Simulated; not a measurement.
Mc, 115 electrons, occupied as [Rn] 5f14 6d10 7s2 7p3 (a chosen configuration; the ground configuration is not known). All-electron calculation, Dirac Kohn-Sham, PBE, spin-unpolarised, spherical densities, finite nucleus; open shells fill j = l - 1/2 first; Fermi nuclear charge, rms radius 6.1 fm (estimated from 0.836 A^(1/3) + 0.57 fm). Program: a radial shooting solver on a logarithmic mesh with Libxc functionals.

Unscreened Slater integrals over Kohn-Sham orbitals (hartree). Large and small components are both included.

integral,value
"F0(7p3/2,7p3/2)",0.23629
"F2(7p3/2,7p3/2)",0.12301
"F0(7p3/2,7p1/2)",0.27618
"G2(7p3/2,7p1/2)",0.11296
"F0(7p3/2,7s1/2)",0.28943
"G1(7p3/2,7s1/2)",0.10562
"F0(7p3/2,6d5/2)",0.30074
"F2(7p3/2,6d5/2)",0.086840
"G1(7p3/2,6d5/2)",0.033990
"G3(7p3/2,6d5/2)",0.027275
"F0(7p1/2,7p1/2)",0.35345
"F0(7p1/2,7s1/2)",0.38618
"G1(7p1/2,7s1/2)",0.25449
"F0(7p1/2,6d5/2)",0.42016
"G3(7p1/2,6d5/2)",0.094406
"F0(7s1/2,7s1/2)",0.43172
"F0(7s1/2,6d5/2)",0.48565
"G2(7s1/2,6d5/2)",0.17266
"F0(6d5/2,6d5/2)",0.59009
"F2(6d5/2,6d5/2)",0.31464
"F4(6d5/2,6d5/2)",0.21185

The run behind this took 0.27 s on one thread (processor not recorded).
